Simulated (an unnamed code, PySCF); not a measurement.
Here is a job for PySCF.
```python
from pyscf import gto, scf, dft

mol = gto.Mole()
mol.atom = '''
    C    -2.438927    0.735252   -1.202925
    C    -2.686134   -0.470060   -0.306459
    C    -1.412131   -1.320368   -0.132202
    C    -0.340238   -0.582449    0.561452
    O     0.802442   -0.329715   -0.103528
    C     1.779239    0.410222    0.470700
    C     2.961045    0.546252   -0.449126
    O     1.680083    0.887134    1.578302
    H    -3.349957    1.317697   -1.317846
    H    -2.107438    0.417022   -2.188985
    H    -1.672390    1.376205   -0.773511
    H    -3.025524   -0.134961    0.674990
    H    -3.467780   -1.097402   -0.738766
    H    -1.680835   -2.211652    0.446531
    H    -1.045588   -1.638376   -1.109364
    H    -0.449917   -0.170533    1.551609
    H     2.811662   -0.045803   -1.346432
    H     3.090221    1.593769   -0.714879
    H     3.860217    0.221596    0.069828
'''
mol.basis = 'sto-3g'
mol.charge = 0
mol.spin = 1
mol.verbose = 4
mol.build()

mf = dft.UKS(mol)
mf.xc = 'blyp'
mf.grids.atom_grid = (99, 590)
mf.grids.prune = None
mf.kernel()
```

Task: Write the same job for the unnamed code.

Result: One answer among several that fit: 
Unnamed-code input:
```yaml
crystal:
  periodic: [false, false, false]
  atoms:
    - {symbol: C, position_ang: [-2.43892695, 0.73525158, -1.20292531]}
    - {symbol: C, position_ang: [-2.68613443, -0.47005965, -0.30645903]}
    - {symbol: C, position_ang: [-1.41213080, -1.32036800, -0.13220164]}
    - {symbol: C, position_ang: [-0.34023799, -0.58244925, 0.56145168]}
    - {symbol: O, position_ang: [0.80244250, -0.32971528, -0.10352844]}
    - {symbol: C, position_ang: [1.77923886, 0.41022206, 0.47069981]}
    - {symbol: C, position_ang: [2.96104545, 0.54625189, -0.44912569]}
    - {symbol: O, position_ang: [1.68008295, 0.88713365, 1.57830160]}
    - {symbol: H, position_ang: [-3.34995736, 1.31769669, -1.31784557]}
    - {symbol: H, position_ang: [-2.10743846, 0.41702231, -2.18898452]}
    - {symbol: H, position_ang: [-1.67239038, 1.37620481, -0.77351093]}
    - {symbol: H, position_ang: [-3.02552388, -0.13496139, 0.67498953]}
    - {symbol: H, position_ang: [-3.46778046, -1.09740177, -0.73876555]}
    - {symbol: H, position_ang: [-1.68083452, -2.21165249, 0.44653091]}
    - {symbol: H, position_ang: [-1.04558782, -1.63837641, -1.10936420]}
    - {symbol: H, position_ang: [-0.44991665, -0.17053343, 1.55160854]}
    - {symbol: H, position_ang: [2.81166249, -0.04580252, -1.34643175]}
    - {symbol: H, position_ang: [3.09022132, 1.59376922, -0.71487885]}
    - {symbol: H, position_ang: [3.86021744, 0.22159643, 0.06982802]}
basis:
  gaussian:
    orbitals: STO-3G
hamiltonian:
  xc: blyp
magnetization: {spin_polarized: true, initial_magnetization: 1}
accuracy: high
```

Both were run: PySCF gave -380.513962 Eh and the unnamed code -380.513962 Eh, 0.000 mEh apart.
